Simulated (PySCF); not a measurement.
Excitations are Tamm–Dancoff values on a coarser integration grid. The basis has no diffuse functions, so Rydberg states are missing or too high.

## CHBN2 (charge 0, multiplicity 1)

These are CAM-B3LYP-D3(BJ)/def2-TZVP run with PySCF 2.14.0 values and carry that method's errors. In this run the bonds changed from the drawn structure N=c1bn1.

```
Quantity                                                  Value
--------------------------------------  -----------------------
HOMO                                                   -8.63 eV
dipole moment                                            8.92 D
LUMO                                                   -1.33 eV
HOMO–LUMO gap                                           7.29 eV
S1 excitation (TDA)                                     3.05 eV
S1 oscillator strength                                    0.000
T1 excitation (TDA)                                     2.29 eV
S1–T1 gap (TDA)                                         0.76 eV
vertical ionisation energy (Delta-SCF)                  9.54 eV
total energy                                       -172.9313 Ha
cost                                    roughly 50 core-seconds
```

```xyz
5

N      1.3000    -0.2485    -0.0387
C      0.1692    -0.0326    -0.0049
B     -1.2622     0.2408     0.0378
N     -2.4869     0.4753     0.0740
H      2.2799    -0.4350    -0.0682
```
